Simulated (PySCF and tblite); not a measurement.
Values are calculated unless marked as measured or tabulated.
5 constitutional isomers of C3H4BrF:

```tsv
isomer	SMILES
A	[CH2:1]=[CH:2][C@H:3]([F:4])[Br:5]
B	[F:1][C:2]1([Br:3])[CH2:4][CH2:5]1
C	[F:1][CH2:2]/[CH:3]=[CH:4]\[Br:5]
D	[CH3:1]/[CH:2]=[C:3](/[F:4])[Br:5]
E	[CH3:1]/[C:2]([F:3])=[CH:4]/[Br:5]
```

Each isomer is a Boltzmann average at 298.15 K over at most 6 conformers: GFN2-xTB geometries, energies CAM-B3LYP/def2-TZVP (D3(BJ) added where defined), GIAO shieldings PBE0/pcSseg-1, GFN2-xTB thermal terms. Programs: PySCF with density fitting and tblite.

**Question.** What shifts does each isomer give (ppm; of two unlike H on one atom, a is the less shielded)?

**Answer.** 
A: ¹H (against TMS): 7.18 (H3, 1H), 6.45 (H2, 1H), 5.89 (H1a, 1H), 5.69 (H1b, 1H). ¹³C (against TMS): 145.4 (C2), 123.8 (C1), 111.9 (C3). ¹⁹F (against CFCl3): -160.0 (F4).

B: ¹H (against TMS): 1.59 (H4a/H5a, 2H), 1.23 (H4b/H5b, 2H). ¹³C (against TMS): 103.3 (C2), 19.9 (C4/C5). ¹⁹F (against CFCl3): -156.4 (F1).

C: ¹H (against TMS): 6.79 (H3, 1H), 6.29 (H4, 1H), 5.59 (H2, 2H). ¹³C (against TMS): 146.1 (C3), 127.6 (C4), 85.8 (C2). ¹⁹F (against CFCl3): -260.1 (F1).

D: ¹H (against TMS): 5.74 (H2, 1H), 1.94 (H1, 3H). ¹³C (against TMS): 163.0 (C3), 112.4 (C2), 16.4 (C1). ¹⁹F (against CFCl3): -65.6 (F4).

E: ¹H (against TMS): 5.28 (H4, 1H), 2.10 (H1, 3H). ¹³C (against TMS): 171.5 (C2), 104.0 (C4), 20.8 (C1). ¹⁹F (against CFCl3): -88.9 (F3).

Spin–orbit effects of the heavy atoms on shieldings are missing. At a carbon that bears Br the missing effect is some 10 ppm, beside I tens of ppm. Unscaled ¹⁹F shifts at such levels can be off by tens of ppm; differences between conformers or isomers are more reliable. Shifts are unscaled: against experiment ¹³C can be off by 15 ppm or more and ¹H by 0.8 ppm. The minima are those of GFN2-xTB; planar forms about aryl–S or allylic bonds may be saddles in DFT. The search found a single conformer for at least one isomer; other rotamers may be missing.

The calculation behind this (9 atoms in its input) took 2.3 min (wall time) on one thread of Arm Neoverse V1, with a peak memory of 0.76 GiB. The host was shared with other jobs.
